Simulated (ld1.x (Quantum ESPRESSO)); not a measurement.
iodine PAW: all-electron and pseudo phase curves

ld1.x (Quantum ESPRESSO) 7.5 input, shortened:

```
&input
   title='I', zed=53., rel=2, dft='PBE', iswitch=3,
   config='[Kr] 4d10 5s2 5p3.5', rel_dist='average'
 /
 &inputp
   pseudotype=3, lpaw=.true., tm=.true., lloc=-1, rcloc=1.25,
   nlcc=.false.,
   which_augfun='BESSEL', rmatch_augfun=1.05
 /
6
4S  1  0   2.00   0.00  1.10  1.20  0.0
5S  2  0   2.00   0.00  1.10  1.20  0.0
4P  2  1   6.00   0.00  1.35  1.45  0.0
5P  3  1   3.50   0.00  1.35  1.45  0.0
4D  3  2  10.00   0.00  1.00  1.35  0.0
4D  3  2   0.00  -3.55  1.00  1.35  0.0
 &test
   configts(1)='4s2 4p6 4d10 5s2 5p3.5'
 /
```

Open shells are filled in proportion to 2j + 1 (rel_dist='average').

The phase is arctan(r·u′/u) with u = r·R(r), unwrapped; energies in Ry, scanned from -16 to 5 Ry. A pole is an energy at which the radial function vanishes at the test radius. The pseudo phase is shifted by a multiple of π to meet the all-electron one at the reference energy, and phase errors are pseudo minus all-electron; the curves can meet again beyond the range given. Levels narrower than the energy grid can be missing from the lists of poles.

Question: For each channel, where are the poles, and over which energies does the pseudopotential scatter like the atom?

Answer:

| channel | radius (bohr) | reference energy (Ry) | poles, all-electron | poles, pseudo | unbroken range about the reference energy with phases within 0.05 rad | phase error 1 Ry above the reference energy (rad) |
| --- | --- | --- | --- | --- | --- | --- |
| s | 1.61 | -2.28 | -14.19 | -14.19 | the whole range | +0.001 |
| p1/2 | 1.61 | -1.52 | -10.76 | -10.76 | the whole range | -0.005 |
| p3/2 | 1.61 | -1.43 | -9.88 | -9.89 | below 4.7 | -0.004 |
| d3/2 | 1.61 | -4.85 | -4.11 | -4.11 | the whole range | -0.000 |
| d5/2 | 1.61 | -4.73 | -3.95 | -3.95 | the whole range | -0.000 |

The ghost test of this file was not conclusive.

Phases in the d5/2 channel:

```
E (Ry)  all-electron  pseudo
-16.00         1.400   1.400
-15.52         1.397   1.397
-15.04         1.393   1.393
-14.56         1.389   1.389
-14.08         1.385   1.385
-13.60         1.381   1.381
-13.12         1.376   1.376
-12.64         1.371   1.371
-12.16         1.365   1.365
-11.68         1.359   1.359
-11.20         1.352   1.352
-10.72         1.344   1.344
-10.24         1.335   1.335
 -9.76         1.325   1.325
 -9.28         1.313   1.313
 -8.80         1.299   1.299
 -8.32         1.281   1.281
 -7.84         1.258   1.258
 -7.36         1.226   1.226
 -6.88         1.179   1.179
 -6.40         1.101   1.101
 -5.92         0.934   0.934
 -5.44         0.407   0.407
 -4.96        -0.890  -0.890
 -4.48        -1.396  -1.396
 -4.00        -1.560  -1.560
 -3.52        -1.641  -1.641
 -3.04        -1.694  -1.694
 -2.56        -1.733  -1.733
 -2.08        -1.766  -1.766
 -1.60        -1.797  -1.797
 -1.12        -1.828  -1.828
 -0.64        -1.860  -1.860
 -0.16        -1.896  -1.896
  0.32        -1.937  -1.937
  0.80        -1.986  -1.986
  1.28        -2.048  -2.048
  1.76        -2.129  -2.128
  2.24        -2.238  -2.237
  2.72        -2.393  -2.391
  3.20        -2.619  -2.614
  3.68        -2.937  -2.929
  4.16        -3.320  -3.310
  4.64        -3.677  -3.667
```

The calculation behind this took 2.3 s on one thread (processor not recorded).
